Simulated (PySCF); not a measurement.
Isomers of C8H13OP, one GFN2-xTB conformer each. Single-point energies are computed at PBE0/pcSseg-1 (PySCF, gas phase, no added dispersion term), electronic only.

```tsv
SMILES	GFN2-xTB relative energy (kJ/mol)
CC(C)P1(=O)C=CCC=C1	26.0
C=CC1=C(C)CC[P@@]1(C)=O	0.0
CC[P@]1(=O)C=C[C@@H](C)C=C1	31.5
C=CP(CC(C)=O)C1CC1	248.6
C#CCP(C=C)CCCO	376.4
CC1=C[P@@]1(=O)C1CCCC1	139.7
```

Conformers: `[CH3:1][CH:2]([CH3:3])[P:4]1(=[O:5])[CH:6]=[CH:7][CH2:8][CH:9]=[CH:10]1` with C1–C2–P4–O5 -60°, C2–P4–C6–C7 86°, C6–C7–C8–C9 32°, C7–C8–C9–C10 -33°, C2–P4–C10–C9 -86°; `[CH2:1]=[CH:2][C:3]1=[C:4]([CH3:5])[CH2:6][CH2:7][P@@:8]1([CH3:9])=[O:10]` with C1–C2–C3–C4 174°, C3–C4–C6–C7 -17°, C4–C6–C7–P8 24°, C6–C7–P8–C9 87°, C2–C3–P8–C7 -169°; `[CH3:1][CH2:2][P@:3]1(=[O:4])[CH:5]=[CH:6][C@@H:7]([CH3:8])[CH:9]=[CH:10]1` with C1–C2–P3–O4 58°, C2–P3–C5–C6 -87°, C5–C6–C7–C8 -159°, C6–C7–C9–C10 34°, C2–P3–C10–C9 87°; `[CH2:1]=[CH:2][P:3]([CH2:4][C:5]([CH3:6])=[O:7])[CH:8]1[CH2:9][CH2:10]1` with C1–C2–P3–C4 -138°, C2–P3–C4–C5 -72°, P3–C4–C5–C6 -77°, C2–P3–C8–C9 104°; `[CH:1]#[C:2][CH2:3][P:4]([CH:5]=[CH2:6])[CH2:7][CH2:8][CH2:9][OH:10]` with C2–C3–P4–C5 -45°, C3–P4–C5–C6 155°, C3–P4–C7–C8 106°, P4–C7–C8–C9 -56°, C7–C8–C9–O10 -56°; `[CH3:1][C:2]1=[CH:3][P@@:4]1(=[O:5])[CH:6]1[CH2:7][CH2:8][CH2:9][CH2:10]1` with C3–P4–C6–C7 42°, C2–C3–P4–O5 106°, P4–C6–C7–C8 88°, C6–C7–C8–C9 42°, C7–C8–C9–C10 -38°.

What does PBE0/pcSseg-1 give for the same structures?

```tsv
SMILES	PBE0/pcSseg-1 E (Eh)	PBE0/pcSseg-1 (kJ/mol)	GFN2-xTB (kJ/mol)	point group
C=CC1=C(C)CC[P@@]1(C)=O	-728.60817	0.0	0.0	C1
CC[P@]1(=O)C=C[C@@H](C)C=C1	-728.59371	38.0	31.5	C1
CC(C)P1(=O)C=CCC=C1	-728.59364	38.1	26.0	Cs
CC1=C[P@@]1(=O)C1CCCC1	-728.55840	130.7	139.7	C1
C=CP(CC(C)=O)C1CC1	-728.54854	156.5	248.6	C1
C#CCP(C=C)CCCO	-728.49209	304.8	376.4	C1
```

Both levels put the same isomer lowest; measured from each level's own lowest isomer, the values differ by up to 92.1 kJ/mol (C=CP(CC(C)=O)C1CC1: 248.6 against 156.5). As drawn, the lowest has a P=O bond, which the highest lacks; the highest has a C≡C bond and an O–H bond, which the lowest lacks. Neighbours about 10 kJ/mol apart or less (CC[P@]1(=O)C=C[C@@H](C)C=C1 and CC(C)P1(=O)C=CCC=C1) can change places with a better method, another conformer or zero-point energy.

Which frontier levels, dipoles and rotational constants go with these structures?

```csv
SMILES,"HOMO (eV, PBE0/pcSseg-1)",LUMO (eV),dipole (D),"A, B, C (MHz)"
C=CC1=C(C)CC[P@@]1(C)=O,-6.70,-0.95,4.77,"1431, 1167, 782.3"
CC[P@]1(=O)C=C[C@@H](C)C=C1,-7.42,-0.84,5.03,"2117, 779.1, 722.6"
CC(C)P1(=O)C=CCC=C1,-7.37,-0.78,4.92,"1764, 934.8, 885.8"
CC1=C[P@@]1(=O)C1CCCC1,-7.00,-0.36,4.39,"1677, 968.8, 771.1"
C=CP(CC(C)=O)C1CC1,-6.75,-0.68,3.02,"1780, 740.3, 583.5"
C#CCP(C=C)CCCO,-6.43,-0.13,2.07,"1441, 849.4, 650.3"
```

Timing: 6 timed runs behind this (PBE0/pcSseg-1 NMR shielding; inputs of 23 atoms) took 65 s to 3.1 min of wall time each (median 2.4 min), on one thread of Arm Neoverse N1 or Arm Neoverse V1 (where recorded). Some hosts were shared with other jobs.
